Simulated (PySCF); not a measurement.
These compounds are isomers of formula C11H12.

A. `C=C1C=CC=C(C2CC2)C=C1`
B. SMILES C1[C@@H](C#CC#C)[C@H]2CC[C@@H]1C2
C. SMILES C=CC1=CC=C(C)C(=C)C=C1
D. SMILES C=Cc1cccc2c1[C@@H](C)C2

Spectrum 1. 1H NMR (400 MHz, computed): δ 2.72 (m, 1H), 2.22 (m, 1H), 2.20 (m, 1H), 2.11 (m, 1H), 2.02 (m, 1H), 1.62 (m, 1H), 1.49 (m, 1H), 1.30 (m, 1H), 1.26 (m, 1H), 1.24 (m, 1H), 1.20 (s, 1H), 1.18 (m, 1H). 13C{1H} NMR (computed): δ 86.8 (C), 74.8 (C), 74.3 (C), 71.2 (CH), 45.4 (CH), 41.8 (CH2), 41.1 (CH2), 40.8 (CH), 33.5 (CH), 32.2 (CH2), 27.2 (CH2).

Spectrum 2. 1H NMR (400 MHz, computed): δ 6.54 (d, 1H), 6.51 (m, 1H), 6.45 (d, 1H), 6.32 (d, 1H), 6.26 (d, 1H), 5.65 (m, 1H), 5.39 (m, 1H), 5.07 (m, 1H), 4.97 (m, 1H), 2.17 (s, 3H). 13C{1H} NMR (computed): δ 154.6 (C), 149.8 (C), 148.2 (CH), 146.2 (C), 140.1 (CH), 139.6 (CH), 132.4 (CH), 131.1 (CH), 118.6 (CH2), 118.1 (CH2), 28.9 (CH3).

Spectrum 3. 1H NMR (400 MHz, computed): δ 7.80 (d, 1H), 7.50 (m, 1H), 7.23 (d, 1H), 7.02 (m, 1H), 6.17 (m, 1H), 5.62 (m, 1H), 3.63 (m, 1H), 3.42 (m, 1H), 2.64 (m, 1H), 1.39 (d, 3H). 13C{1H} NMR (computed): δ 154.5 (C), 149.3 (C), 140.2 (CH), 136.3 (C), 133.0 (CH), 127.7 (CH), 126.4 (CH), 119.5 (CH2), 39.6 (CH), 38.0 (CH2), 22.4 (CH3).

Spectrum 4. 1H NMR (400 MHz, computed): δ 6.02 (d, 1H), 5.87 (d, 1H), 5.63 (d, 1H), 5.46 (m, 1H), 4.69 (d, 1H), 4.43 (m, 1H), 4.43 (m, 1H), 0.83 (m, 2H), 0.81 (m, 1H), 0.37 (m, 2H). 13C{1H} NMR (computed): δ 157.0 (C), 154.0 (C), 147.7 (CH), 144.2 (CH), 138.5 (CH), 133.5 (CH), 126.3 (CH), 113.0 (CH2), 20.5 (CH), 15.1 (CH2).

Computational details: GFN2-xTB geometry, NMR shieldings at PBE0/pcSseg-1/GIAO, in PySCF (non-relativistic Hamiltonian, in vacuum, averaged over atoms made equivalent by symmetry, fast rotation or ring inversion, single conformer).

References, each an isolated molecule treated in the same way: TMS for 1H (31.72 ppm) and 13C (186.93 ppm). Where no couplings were computed, multiplicities follow the n + 1 count of equivalent neighbours, and m marks all less simple cases (inequivalent or close neighbours, rings, F or P nearby). Shifts are as computed. Against solution values, carbons near 30 ppm lie about +3 ppm off and those near 130 ppm about +5 ppm. Of 1211 compounds with measured shifts, 218 miss one by over three times the rms of a fit or turn the order of signals round; such compounds aren't used in these exercises.

Match each spectrum to its structure.

Results:

1–B, 2–C, 3–D, 4–A.

- Spectrum 1 (B): 11 13C signals; δC 86.8 is an alkyne carbon; δC 74.8 is an alkyne carbon.
- Spectrum 2 (C): 11 13C signals; δC 154.6 is a fully substituted alkene carbon; δC 149.8 is a fully substituted alkene carbon.
- Spectrum 3 (D): 11 13C signals; δC 140.2 is an alkene CH; δC 133.0 is an aromatic CH.
- Spectrum 4 (A): 10 13C signals; δC 157.0 is a fully substituted alkene carbon; δC 154.0 is a fully substituted alkene carbon.

Cost: 4 timed runs behind this (PBE0/pcSseg-1 NMR shielding; inputs of 23 atoms) took 42 s to 1.7 min of wall time each, on one thread of Arm Neoverse V2 (where recorded). Some hosts were shared, so the times are rough.
